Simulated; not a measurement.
Species: Hs6+. Configuration: [Rn] 5f14 6d2. Method: non-relativistic Kohn-Sham, r2SCAN, spin-polarised, spherical densities, point nucleus; open shells are filled with parallel spins first (spin-orbit coupling, left out, can overturn this in heavy ions); meta-GGA in the generalised Kohn-Sham scheme; relativity is left out, which matters for an element this heavy; computed with a radial shooting solver on a logarithmic mesh with Libxc functionals.

Unscreened Slater integrals over Kohn-Sham orbitals (eV). They are taken over the spin-up orbitals.

integral,value
"F0(6d,6d)",15.211
"F2(6d,6d)",8.3794
"F4(6d,6d)",5.7389
"F0(6d,6p)",16.462
"F2(6d,6p)",8.8094
"G1(6d,6p)",10.745
"G3(6d,6p)",6.8426
"F0(6d,5f)",18.609
"F2(6d,5f)",5.8681
"F4(6d,5f)",2.9811
"G1(6d,5f)",1.9418
"G3(6d,5f)",1.8174
"G5(6d,5f)",1.4876
"F0(6d,6s)",16.889
"G2(6d,6s)",7.8630
"F0(6p,6p)",18.236
"F2(6p,6p)",10.128
"F0(6p,5f)",21.644
"F2(6p,5f)",8.1277
"G2(6p,5f)",3.2884
"G4(6p,5f)",2.7340
"F0(6p,6s)",18.883
"G1(6p,6s)",13.236
"F0(5f,5f)",32.378
"F2(5f,5f)",16.554
"F4(5f,5f)",11.042
"F6(5f,5f)",8.2072
"F0(5f,6s)",22.958
"G3(5f,6s)",3.6871
"F0(6s,6s)",19.633

Derived for the open shells (J is the average intra-shell exchange parameter used in DFT+U). 6d: Racah B = F2/49 - 5 F4/441 = 0.1059 eV, C = 35 F4/441 = 0.4555 eV, C/B = 4.30, F4/F2 = 0.685, J = (F2 + F4)/14 = 1.008 eV.

Run time: the run behind this took 0.22 s of wall time on one thread (processor not recorded).
